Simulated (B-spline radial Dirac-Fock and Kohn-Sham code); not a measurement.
Model: ΔSCF Dirac-Fock with Breit, self-energy and vacuum polarisation, finite nucleus, configuration average. Program: a B-spline atomic structure program. Correlation energy is missing from these numbers.

**Question.** An atom or ion in its tabulated ground configuration has these computed binding energies (the last is its least bound level). Which is it?

```tsv
level	binding energy (eV)
K	113484.7
L1	24221.3
L3	20045.3
M2	8376.7
M4	7042.2
M5	6871.8
N1	4312.5
```

**Answer.** Th⁶¹⁺: Z = 90 with 29 electrons, [Ar] 3d10 4s1. The hydrogen-like estimate √(E/Ry) = 91.3 for the K level lies 1.3 above Z (screening lowers it, relativity raises it); the outermost level, at 4312.5 eV, fixes the charge.

**Question.** An atom or ion in its tabulated ground configuration has these computed binding energies (the last is its least bound level). Which is it?

```csv
level,binding energy (eV)
K,105958.0
L1,21289.3
L2,20534.4
L3,17495.3
M1,6837.1
N2,2842.2
"N4,5",2358.7
```

**Answer.** Ra⁴⁴⁺: Z = 88 with 44 electrons, [Kr] 4d8. The hydrogen-like estimate √(E/Ry) = 88.2 for the K level lies 0.2 above Z (screening lowers it, relativity raises it); the outermost level, at 2358.7 eV, fixes the charge.

**Question.** Identify the element and charge state from the binding energies below (tabulated ground configuration; the least bound level is included).

```
level  binding energy (eV)
   2s               9857.2
2p3/2               8457.0
3d3/2               1552.3
4d3/2                280.8
4d5/2                272.9
   5s                140.9
   4f                100.1
```

**Answer.** Er⁶⁺: Z = 68 with 62 electrons, [Kr] 4d10 4f10 5s2 5p4.

**Question.** Identify the element and charge state from the binding energies below (tabulated ground configuration; the least bound level is included).

```csv
level,binding energy (eV)
1s,13459.0
2s,2435.9
2p3/2,2214.5
3s,851.6
3p,789.8
```

**Answer.** Se¹⁹⁺: Z = 34 with 15 electrons, [Ne] 3s2 3p3. The hydrogen-like estimate √(E/Ry) = 31.5 for the K level lies 2.5 below Z; the outermost level, at 789.8 eV, fixes the charge.
